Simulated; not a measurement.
Geometry (Å), basis def2-TZVPD:
```xyz
19

C      2.26825     0.00921     0.68038
C      1.11710    -0.00002     0.01540
C      0.39616    -1.26898    -0.35207
C     -1.04514    -1.26035     0.17995
C     -1.79411    -0.00338    -0.26430
C     -1.04461     1.26540     0.14398
C      0.39670     1.25827    -0.38806
H      2.76030     0.93659     0.94831
H      2.75991    -0.91037     0.97462
H      0.94057    -2.13864     0.01964
H      0.36089    -1.35319    -1.44565
H     -1.01904    -1.29838     1.27369
H     -1.57112    -2.15689    -0.15688
H     -1.90894    -0.01888    -1.35423
H     -2.80289     0.00281     0.15576
H     -1.01848     1.33455     1.23620
H     -1.57020     2.15222    -0.21825
H      0.36146     1.31132    -1.48360
H      0.94148     2.13794    -0.04127
```

Output of a run of the program:

```
Functional definition: B3LYP
integrals: 0.42 GiB planned
1830 factors; their error is unknown
0.60 GiB of the device are held for the grids
2.66 GiB of device memory are held for the factors and their scratch space
mean field: 4.03 GiB planned
mean field evaluation 1: about -7435.9526 eV, gradient 6.0e1 eV
mean field evaluation 2: about -7406.8226 eV, gradient 9.3e1 eV
mean field evaluation 4: about -7453.2652 eV, gradient 5.9e0 eV
mean field evaluation 8: about -7453.4363 eV, gradient 2.1e-1 eV
mean field evaluation 16: about -7453.3701 eV, gradient 8.6e-4 eV
mean field -7453.37008439 eV, -273.9062985258 hartree, gradient 4.6e-5 eV, S^2 2.006748; 0 other end points of the search recorded, 0 dependent functions left out
reference -7453.37044420 eV, -273.9063117484 hartree; 28, 26 occupied and 339, 341 virtual orbitals, 1830 factors
Total energy: -7453.37044420 eV, -273.9063117484 hartree
```

Q: Write an input that produces this run.

A: This is not unique; one that fits is 
Input:
```yaml
crystal:
  periodic: [false, false, false]
  atoms:
    - {symbol: C, position_ang: [2.26825180, 0.00920836, 0.68037761]}
    - {symbol: C, position_ang: [1.11709528, -0.00001782, 0.01539811]}
    - {symbol: C, position_ang: [0.39616370, -1.26897924, -0.35207038]}
    - {symbol: C, position_ang: [-1.04514369, -1.26034512, 0.17995232]}
    - {symbol: C, position_ang: [-1.79411453, -0.00338328, -0.26429894]}
    - {symbol: C, position_ang: [-1.04460758, 1.26540209, 0.14398108]}
    - {symbol: C, position_ang: [0.39670013, 1.25827010, -0.38806301]}
    - {symbol: H, position_ang: [2.76030041, 0.93658544, 0.94831396]}
    - {symbol: H, position_ang: [2.75990838, -0.91037111, 0.97461799]}
    - {symbol: H, position_ang: [0.94057153, -2.13864466, 0.01963892]}
    - {symbol: H, position_ang: [0.36089062, -1.35318767, -1.44565282]}
    - {symbol: H, position_ang: [-1.01904170, -1.29837675, 1.27369339]}
    - {symbol: H, position_ang: [-1.57111742, -2.15689325, -0.15687746]}
    - {symbol: H, position_ang: [-1.90894295, -0.01888155, -1.35423284]}
    - {symbol: H, position_ang: [-2.80288934, 0.00281320, 0.15575705]}
    - {symbol: H, position_ang: [-1.01848284, 1.33455463, 1.23619566]}
    - {symbol: H, position_ang: [-1.57020277, 2.15221757, -0.21824704]}
    - {symbol: H, position_ang: [0.36145619, 1.31131645, -1.48360021]}
    - {symbol: H, position_ang: [0.94147928, 2.13793714, -0.04126739]}
basis:
  gaussian:
    orbitals: def2-TZVPD
hamiltonian:
  xc: {name: B3LYP}
magnetization: {spin_polarized: true, initial_magnetization: 2}
```

This state (charge 0, triplet) is run at the relaxed geometry of the species with charge 0 and multiplicity 1, and is a spin state other than that species' own.
